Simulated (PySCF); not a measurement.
**Atomic charges against the basis set**

C₂H₆GeS₂.
Atom-mapped SMILES: `[CH3:1][C:2](=[S:3])[GeH2:4][SH:5]` (hydrogens: H6, H7, H8 on C1; H9, H10 on Ge4; H11 on S5)

PBE0 throughout (PySCF), one geometry, spherical d and f functions. The structure is a single PBE0-D3(BJ)/def2-SVP conformer in the gas phase; no vibrational or solvent corrections. The calculation is non-relativistic, for germanium too. Atoms taken as equivalent share a column and are averaged. The first 7 of 8 kinds of atom are listed.

Mulliken charges (e):

| basis | functions | C1 | C2 | S3 | Ge4 | S5 | H6/H7/H8 | H9/H10 |
| --- | --- | --- | --- | --- | --- | --- | --- | --- |
| STO-3G | 52 | -0.248 | -0.220 | +0.057 | +0.345 | -0.048 | +0.088 | -0.070 |
| 6-31G | 83 | -0.500 | -0.465 | +0.095 | +0.495 | -0.274 | +0.214 | -0.036 |
| 6-31G* | 108 | -0.565 | -0.115 | -0.061 | +0.079 | -0.241 | +0.220 | +0.059 |
| cc-pVDZ | 121 | -0.009 | -0.309 | -0.088 | +0.362 | -0.263 | +0.075 | -0.018 |
| def2-SVP | 126 | +0.007 | -0.355 | -0.078 | +0.434 | -0.253 | +0.071 | -0.036 |
| def2-TZVP | 220 | -0.349 | -0.020 | -0.180 | +0.232 | -0.374 | +0.149 | +0.034 |

IAO charges (e):

```
    basis  functions      C1      C2      S3     Ge4      S5  H6/H7/H8  H9/H10
   STO-3G         52  -0.411  -0.372  +0.116  +0.624  -0.173    +0.141  -0.115
    6-31G         83  -0.445  -0.250  -0.042  +0.513  -0.304    +0.174  -0.052
   6-31G*        108  -0.427  -0.248  -0.039  +0.529  -0.289    +0.166  -0.060
  cc-pVDZ        121  -0.428  -0.249  -0.035  +0.552  -0.301    +0.165  -0.071
 def2-SVP        126  -0.418  -0.257  -0.025  +0.559  -0.292    +0.161  -0.075
def2-TZVP        220  -0.438  -0.262  -0.030  +0.574  -0.305    +0.169  -0.075
```

Problem. Which scheme is steadiest as the basis changes?

Solution. Largest range over the bases for any column: IAO 0.16 e, Mulliken 0.57 e. IAO charges move least and Mulliken charges most, counted in e. Without the minimal STO-3G basis the ranges are IAO 0.06, Mulliken 0.57 e.

Problem. How much do the charges still move between the two largest bases, def2-SVP and def2-TZVP?

Solution. At most, over all atoms: Mulliken 0.356 e, IAO 0.020 e.

Problem. What do the same runs give for the total energy, the frontier levels and the dipole moment?

Solution. 
| basis | energy (Eh) | HOMO (eV) | LUMO (eV) | μ (D) |
| --- | --- | --- | --- | --- |
| STO-3G | -2918.9327 | -2.60 | 1.42 | 0.39 |
| 6-31G | -2952.1010 | -6.47 | -2.58 | 1.32 |
| 6-31G* | -2952.2409 | -6.34 | -2.47 | 1.23 |
| cc-pVDZ | -2952.5477 | -6.29 | -2.42 | 1.12 |
| def2-SVP | -2952.0037 | -6.27 | -2.41 | 1.03 |
| def2-TZVP | -2952.6251 | -6.40 | -2.55 | 1.23 |

The dipole is fixed by the density alone, so its range of 0.93 D shows that the density itself changes with the basis, not only its division among atoms.

Wall time of the runs with 11 atoms in the input: PBE0/STO-3G NMR shielding, 4.6 s; PBE0/6-31G NMR shielding, 8.8 s; PBE0/6-31G* NMR shielding, 11 s; PBE0/def2-SVP NMR shielding, 12 s; PBE0/cc-pVDZ NMR shielding, 14 s; PBE0/def2-TZVP NMR shielding, 29 s. They ran on one thread (processor not recorded). The times give a sense of scale, and aren't a controlled comparison.
